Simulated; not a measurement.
Task: The mean radii <r> (bohr) of the occupied orbitals of an atom or ion are listed with their occupations. All-electron calculation, scalar-relativistic Kohn-Sham, LB94 model potential, spin-polarised, spherical densities, finite nucleus; Fermi nuclear charge, rms radius of each element as measured or else 0.836 A^(1/3) + 0.57 fm. Program: a radial shooting solver on a logarithmic mesh with Libxc functionals.

| orbital | occ. | <r> |
|---|---|---|
| 1s up | 1 | 0.01319 |
| 1s down | 1 | 0.01320 |
| 2s up | 1 | 0.05479 |
| 2s down | 1 | 0.05482 |
| 2p down | 3 | 0.05113 |
| 2p up | 3 | 0.05110 |
| 3s up | 1 | 0.1325 |

Name the element and its charge. Open shells, if any, are filled with parallel spins first.

Result: Z = 94, plutonium, charge +83: Pu83+ in [Ne] 3s1. The 1s radius gives Z: for a bare nucleus <r> = (2 gamma + 1)/(2Z) with gamma = sqrt(1 - (Z/c)^2), 0.01306 bohr for Z = 94, and screening makes it slightly larger (0.01319 here). The occupations add up to 11, and the charge is Z minus that.

Cost: the run behind this took 0.18 s (wall time) on one thread (processor not recorded).
